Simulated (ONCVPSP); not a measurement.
Before and after: ONCV potential for Po (Z = 84)

polonium (Po), optimised norm-conserving Vanderbilt (ONCV), made with ONCVPSP 4.0.1 (BLYP, scalar-relativistic). Core [Xe] 4f14, reference 5d10 6s2 6p4. Waves: 6s: rc 1.70 bohr, ncon 5, nbas 9, qcut 3 1/bohr, 2 projectors, debl 3 Ha; 6p: rc 2.10 bohr, ncon 4, nbas 7, qcut 3.6 1/bohr, 2 projectors, debl 3.7 Ha; 5d: rc 1.90 bohr, ncon 5, nbas 10, qcut 7.2 1/bohr, 2 projectors, debl 3.7 Ha. Local part: polynomial inside 1.60 bohr (lpopt 5, dvloc0 -1 Ha). Core correction: Teter function, fcfact 4, rcfact 1.3.

All-electron outer shells of the reference configuration (BLYP, scalar-relativistic, ld1.x):

| shell | level (eV) | outermost node (bohr) | outermost maximum (bohr) |
| --- | --- | --- | --- |
| 5s | -171.74 | 0.43 | 0.76 |
| 5p | -105.95 | 0.47 | 0.83 |
| 5d | -32.99 | 0.50 | 0.99 |
| 6s | -16.80 | 0.96 | 1.79 |
| 6p | -5.48 | 1.11 | 2.30 |

Change: local potential polynomial inside 1.60 bohr (lpopt 5, dvloc0 8.5 Ha).

Cutoffs: the cutoffs (Ha) at which the residual kinetic energy of the hardest occupied pseudo-wave falls to 1 and 0.1 mHa per electron; they do not see the model core or the augmentation charge, which bear on the density cutoff. Errors are all-electron minus pseudo energies relative to the spin-unpolarised reference configuration.

Q: How do hardness, ghosts and transferability respond?

A: The potential gets neither clearly harder nor softer (41 Ha and 76 Ha → 41 Ha and 76 Ha); the lowest positive-energy flag moves from s at 13.4 eV to s at 129.3 eV; of the 4 tests that both files solve, the error grows in 3 and shrinks in 0 by more than 15 % and 0.3 meV (median size 6.6 → 7.8 meV); the range in which the s phases agree widens (upper end 0.4 → 4.2); the range in which the p phases agree widens (upper end 3.1 → 4.5); neither file shows a bound ghost.

```csv
quantity,base,changed
"cutoff, loose",41 Ha,41 Ha
"cutoff, tight",76 Ha,76 Ha
bound ghosts,none,none
GHOST(+) flags under 300 eV,"s at 13.4 eV, p at 85.0 eV",s at 129.3 eV
"error for 5d10 6s2 6p3, meV [ΔE 9.08 eV]",-3.4,-3.6
"error for 5d10 6s2 6p2, meV [ΔE 25.99 eV]",-6.9,-8.2
"error for 5d10 6s2 6p1, meV [ΔE 51.49 eV]",-7.5,-11
"error for 5d10 6s1 6p4, meV [ΔE 21.25 eV]",-6.3,-7.3
s: phases at 1.72 bohr within 0.05 rad from the reference energy up to (Ha; the scan ends near 5),0.4,4.2
p: phases at 2.13 bohr within 0.05 rad from the reference energy up to (Ha; the scan ends near 5),3.1,4.5
d: phases at 1.93 bohr within 0.05 rad from the reference energy up to (Ha; the scan ends near 5),to the end of the scan,to the end of the scan
"rms error of d²Exc/dni dnj with the model core, mHa",1.68,1.68
```

The phases are scanned on a grid, which can step over a narrow ghost, so a range of agreement may be shorter than given.

Timing: of two timed runs behind this, the shorter took 4.2 s of wall time and the longer 4.5 s, on one thread (processor not recorded).
